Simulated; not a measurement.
Ca II, 19 electrons, occupied as [Ne] 3s1 3p6 4s1 3d1 (not the ground configuration).

Method: scalar-relativistic Kohn-Sham, r2SCAN, spin-polarised, spherical densities, finite nucleus; open shells are filled with parallel spins first; meta-GGA in the generalised Kohn-Sham scheme; Fermi nuclear charge, rms radius 3.4776 fm; computed with a radial shooting solver on a logarithmic mesh with Libxc functionals.

Energy parts (hartree):
| part | energy |
|---|---|
| total | -678.57988 |
| kinetic | 683.21360 |
| electron-nucleus | -1604.93487 |
| Hartree | 278.92330 |
| exchange-correlation | -35.78190 |

Orbitals (lengths in bohr, moments of r in powers of bohr; r(90%) holds 90 % of the orbital's charge):
| orbital | occ. | eigenvalue (hartree) | <r^2> | <1/r> | <r^4> | r(90%) |
|---|---|---|---|---|---|---|
| 1s up | 1 | -146.2884 | 0.007946 | 19.74 | 0.0001631 | 0.137 |
| 1s down | 1 | -146.2724 | 0.007947 | 19.74 | 0.0001631 | 0.137 |
| 2s up | 1 | -15.90483 | 0.1560 | 4.067 | 0.04332 | 0.565 |
| 2s down | 1 | -15.88325 | 0.1558 | 4.066 | 0.04305 | 0.564 |
| 2p up | 3 | -12.89776 | 0.1324 | 3.955 | 0.03660 | 0.539 |
| 2p down | 3 | -12.87464 | 0.1321 | 3.956 | 0.03630 | 0.538 |
| 3s up | 1 | -2.19127 | 1.498 | 1.222 | 3.618 | 1.70 |
| 3s down | 0 | -2.06978 | 1.534 | 1.207 | 3.807 | 1.73 |
| 3p up | 3 | -1.44575 | 1.811 | 1.098 | 5.725 | 1.91 |
| 3p down | 3 | -1.33352 | 1.855 | 1.084 | 5.963 | 1.93 |
| 3d up | 1 | -0.39076 | 3.996 | 0.7595 | 38.66 | 3.04 |
| 4s up | 1 | -0.36960 | 13.37 | 0.3759 | 269.1 | 5.02 |
| 4p up | 0 | -0.23739 | 18.42 | 0.3188 | 513.0 | 5.90 |

The highest occupied level is 4s up at -10.057 eV. The configuration is held as typed, so some empty levels lie below it. The density falls to 0.001 e/bohr^3 at r = 4.34 bohr. Spin moment in Bohr magnetons: 3. The electron density at the nucleus is 6157 e/bohr^3 (large components only).

Run on one thread of a shared host, so times are rough (Intel(R) Xeon(R) Platinum 8259CL CPU @ 2.50GHz): 0.23 s of CPU time, 0.23 s wall, 14 iterations on 2314 mesh points.
